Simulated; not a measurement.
Values are calculated unless marked as measured or tabulated.
The iron ion Fe2+, configuration [Ar] 3d6. Level of theory: non-relativistic Kohn-Sham, SOGGA, spin-polarised, spherical densities, point nucleus; open shells are filled with parallel spins first (a radial shooting solver on a logarithmic mesh with Libxc functionals).

Normalised radial functions P(r) = r R(r), r in bohr:

| r | 4s up | 4s down |
|---|---|---|
| 0.004283 | 0.0369 | 0.0348 |
| 0.00639 | 0.0521 | 0.0491 |
| 0.009533 | 0.0712 | 0.0671 |
| 0.01422 | 0.0931 | 0.0877 |
| 0.02105 | 0.1124 | 0.1059 |
| 0.0314 | 0.1197 | 0.1128 |
| 0.04684 | 0.0972 | 0.0915 |
| 0.06988 | 0.0264 | 0.0248 |
| 0.1042 | -0.0907 | -0.0854 |
| 0.1555 | -0.1965 | -0.1852 |
| 0.232 | -0.1731 | -0.1630 |
| 0.3461 | 0.0503 | 0.0476 |
| 0.5163 | 0.3112 | 0.2939 |
| 0.7703 | 0.2647 | 0.2542 |
| 1.14 | -0.1631 | -0.1444 |
| 1.701 | -0.6218 | -0.5884 |
| 2.537 | -0.6778 | -0.6782 |
| 3.785 | -0.3599 | -0.3848 |
| 5.646 | -0.0793 | -0.0947 |
| 8.423 | -0.0054 | -0.0075 |

4s up (empty): eigenvalue -20.226 eV, 3 radial nodes at r = 0.0773, 0.323, 1.01 bohr, <r> = 2.50 bohr, 90 % of the charge inside 3.67 bohr. 4s down (empty): eigenvalue -18.707 eV, 3 radial nodes at r = 0.0773, 0.323, 1.01 bohr, <r> = 2.59 bohr, 90 % of the charge inside 3.81 bohr.

Time and hardware: the run behind this needed 0.15 s of wall time on one thread (processor not recorded).
